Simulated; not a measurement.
Results of a calculation; reference values are marked as such.
Species: Ts I. Configuration: [Rn] 5f14 6d10 7s2 7p5 (a chosen configuration; the ground configuration is not known). Level of theory: Dirac Kohn-Sham, PBEsol, spin-unpolarised, spherical densities, finite nucleus; open shells fill j = l - 1/2 first; Fermi nuclear charge, rms radius 6.13 fm (estimated from 0.836 A^(1/3) + 0.57 fm) (a radial shooting solver on a logarithmic mesh with Libxc functionals).

Radial electron density D(r) = 4 pi r^2 rho(r):

r (bohr),D(r) (e/bohr)
0.001546,141.8
0.001814,158.4
0.002129,174.9
0.002518,191.3
0.002955,205.2
0.003468,216.3
0.00407,223.6
0.004776,226.5
0.005604,224.5
0.006577,217.8
0.007718,207.7
0.009057,196.5
0.01063,187.3
0.01247,183.3
0.01464,187.1
0.01718,199.0
0.02016,215.8
0.02365,231.5
0.02776,239.1
0.03257,234.1
0.03823,219.1
0.04486,204.0
0.05264,201.2
0.06178,215.6
0.07308,238.1
0.08576,245.4
0.1006,226.8
0.1181,194.2
0.1386,174.8
0.1626,181.5
0.1909,194.7
0.224,183.3
0.2628,143.1
0.3084,101.8
0.362,83.97
0.4248,84.51
0.4985,82.53
0.585,69.37
0.6865,51.93
0.8056,38.04
0.9453,28.85
1.109,22.20
1.302,16.63
1.528,11.93
1.793,8.219
2.121,5.354
2.489,3.453
2.921,2.157
3.427,1.286
4.022,0.7096
4.72,0.3491
5.539,0.1483
6.5,0.05308
7.628,0.01547
8.951,0.003506
10.5,0.0005906

D(r) has 5 maxima, at r = 0.00485, 0.0282, 0.0831, 0.195, 0.449 bohr, and minima at 0.0126, 0.0498, 0.143, 0.383 bohr, inside which lie 2.34, 10.40, 30.26, 63.86 electrons.

Time and hardware: the calculation behind this took 0.3 s on one thread (processor not recorded).
